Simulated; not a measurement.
Results of a calculation; reference values are marked as such.
Species: Md3+. Configuration: [Rn] 5f12. Code: a radial shooting solver on a logarithmic mesh with Libxc functionals. Model: Dirac Kohn-Sham, exchange-only PBE, spin-unpolarised, spherical densities, finite nucleus; open shells fill j = l - 1/2 first; Fermi nuclear charge, rms radius 5.89 fm (estimated from 0.836 A^(1/3) + 0.57 fm).

Normalised radial functions P(r) = r R(r) (large component), r in bohr:

```
   r/bohr * 6p1/2 (the largest magnitude, 1.03, reaches the edge; | marks zero)
 0.001037                             |*
  0.00161                             |*
   0.0025                             |*
 0.003882                             | *
 0.006027                             |  *
 0.009358                             |   *
  0.01453                             |    *
  0.02256                             |    *
  0.03503                             |  *
  0.05439                          *  |
  0.08446                      *      |
   0.1311                             *
   0.2036                             |         *
   0.3162                           * |
   0.4909               *             |
   0.7622                             |        *
    1.184                             |                          *
    1.838                             |               *
    2.853                             |   *
     4.43                             *
```

6p1/2: eigenvalue -65.297 eV, 4 radial nodes at r = 0.0443, 0.132, 0.305, 0.674 bohr, <r> = 1.35 bohr, 90 % of the charge inside 1.94 bohr.

Time and hardware: the run behind this took 0.26 s on one thread (processor not recorded).
